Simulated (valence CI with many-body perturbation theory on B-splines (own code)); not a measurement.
# Rn LXXXI: E2, M2 decay

Computed by relativistic CI+MBPT: four valence electrons over a frozen Dirac-Fock core [He], a basis of 11 s, 11 p, 9 d, 7 f, 5 g, 2 h, 1 i functions for each j, with the one-electron correlation potential Σ1 (screened to all orders), the two-electron term Σ2, the three-electron term Σ3, Breit, model QED; selected single and double excitations, second order for the rest (own B-spline code, finite nucleus).

The last digits are not significant, and no measured levels were compared; by estimate large intervals hold to a few tenths of a per cent, small ones and those within an open d or f shell to about a per cent.

Lines 51 to 61 of 61 in falling wavelength, among levels below 19430 eV, chosen from the decays that carry over 1 % of a level's rate. Wavelengths and rates use the calculated energies. Electric multipoles are in the length gauge, E1 and E2 with the static RPA response of the core. S is in atomic units (e²a₀⁴ for E2 and M2, e²a₀⁶ for E3), for M1 in squared Bohr magnetons. Weak lines are less certain than strong ones. Lines between different terms over intervals too small for the method are left out, as are lines whose strength nearly cancels. The highest levels of a list are the least certain.

Levels are named by their leading jj configuration (3d3/2^4 stands for four electrons in 3d with j = 3/2), which in mixed levels can hold well under half, so a name can repeat and another be missing. Letters in brackets count levels of one name in rising energy.

```
λ vac (Å)                           Upper                   Lower  Type   A (s⁻¹)  S (a.u.)
   0.7724          (2s^2 2p3/2 3p3/2) J=0  (2s^2 2p1/2 2p3/2) J=2    E2  4.60e+12  1.13e-06
   0.7619      (2s 2p1/2 2p3/2 3p3/2) J=4  (2s^2 2p1/2 2p3/2) J=2    M2  2.59e+11  5.35e-07
   0.7574  (2s 2p1/2 2p3/2 3d3/2) J=3 [a]  (2s^2 2p1/2 2p3/2) J=1    E2  1.31e+13  2.04e-05
   0.7566      (2s 2p1/2 2p3/2 3d3/2) J=4  (2s^2 2p1/2 2p3/2) J=2    E2  1.81e+13  3.60e-05
   0.7562          (2s 2p1/2^2 3d3/2) J=2      (2s^2 2p1/2^2) J=0    E2  1.92e+13  2.12e-05
   0.7526  (2s 2p1/2 2p3/2 3d3/2) J=2 [c]  (2s^2 2p1/2 2p3/2) J=2    E2  4.87e+12  5.25e-06
   0.7525  (2s 2p1/2 2p3/2 3d3/2) J=3 [c]  (2s^2 2p1/2 2p3/2) J=2    E2  8.60e+12  1.30e-05
   0.7518  (2s 2p1/2 2p3/2 3d3/2) J=2 [c]  (2s^2 2p1/2 2p3/2) J=1    E2  7.47e+12  8.01e-06
   0.7517  (2s 2p1/2 2p3/2 3d3/2) J=3 [c]  (2s^2 2p1/2 2p3/2) J=1    E2  3.04e+12  4.56e-06
   0.7514  (2s 2p1/2 2p3/2 3d3/2) J=1 [c]  (2s^2 2p1/2 2p3/2) J=1    E2  1.40e+13  9.00e-06
   0.7455          (2s 2p1/2^2 3d5/2) J=2      (2s^2 2p1/2^2) J=0    E2  3.65e+13  3.76e-05
```

Cost: the calculation behind this took 3.4 min (wall time) on one thread of Arm Neoverse V2. The host was shared with other jobs.
